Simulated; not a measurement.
Effect of the nuclear size on the francium ion Fr12+, [Xe] 4f14 5d7. All-electron calculation, Dirac Kohn-Sham, exchange-only LDA, spin-unpolarised, spherical densities, finite nucleus; open shells fill j = l - 1/2 first; Fermi nuclear charge, rms radius 5.6951 fm. Program: a radial shooting solver on a logarithmic mesh with Libxc functionals. The rms radius is varied about that value; shifts are against it.

[
 {"rms radius (fm)": "4.7042", "total energy shift (eV)": "-71.2", "density at nucleus (e/bohr^3)": "4.474e+06", "1s1/2 shift (meV)": "-28000", "2s1/2 shift (meV)": "-4480", "5s1/2 shift (meV)": "-67.1", "5p1/2 shift (meV)": "-2.40", "5d5/2 shift (meV)": "2.31", "6s1/2 (empty) shift (meV)": "-19.8", "6p1/2 (empty) shift (meV)": "-0.918"},
 {"rms radius (fm)": "5.1712", "total energy shift (eV)": "-38.5", "density at nucleus (e/bohr^3)": "4.268e+06", "1s1/2 shift (meV)": "-15100", "2s1/2 shift (meV)": "-2420", "5s1/2 shift (meV)": "-36.3", "5p1/2 shift (meV)": "-1.30", "5d5/2 shift (meV)": "1.25", "6s1/2 (empty) shift (meV)": "-10.7", "6p1/2 (empty) shift (meV)": "-0.498"},
 {"rms radius (fm)": "5.6951", "total energy shift (eV)": "0", "density at nucleus (e/bohr^3)": "4.068e+06", "1s1/2 shift (meV)": "0.000", "2s1/2 shift (meV)": "0.000", "5s1/2 shift (meV)": "0.000", "5p1/2 shift (meV)": "0.000", "5d5/2 shift (meV)": "0.000", "6s1/2 (empty) shift (meV)": "0.000", "6p1/2 (empty) shift (meV)": "0.000"},
 {"rms radius (fm)": "6.0824", "total energy shift (eV)": "29.7", "density at nucleus (e/bohr^3)": "3.937e+06", "1s1/2 shift (meV)": "11700", "2s1/2 shift (meV)": "1860", "5s1/2 shift (meV)": "27.9", "5p1/2 shift (meV)": "1.01", "5d5/2 shift (meV)": "-0.964", "6s1/2 (empty) shift (meV)": "8.22", "6p1/2 (empty) shift (meV)": "0.385"},
 {"rms radius (fm)": "6.7145", "total energy shift (eV)": "80.2", "density at nucleus (e/bohr^3)": "3.748e+06", "1s1/2 shift (meV)": "31500", "2s1/2 shift (meV)": "5040", "5s1/2 shift (meV)": "75.5", "5p1/2 shift (meV)": "2.74", "5d5/2 shift (meV)": "-2.61", "6s1/2 (empty) shift (meV)": "22.2", "6p1/2 (empty) shift (meV)": "1.04"}
]

Slopes of the eigenvalues against <r^2> in GHz/fm^2, as finite differences over the two radii next to the reference (eigenvalue slopes, not the field-shift constants of lines): 1s1/2 632000, 2s1/2 101000, 5s1/2 1510, 5p1/2 54.6, 5d5/2 -52.3, 6s1/2 (empty) 446, 6p1/2 (empty) 20.8.

Timing: 5 timed runs behind this needed 0.16 s of wall time each, on one thread (processor not recorded).
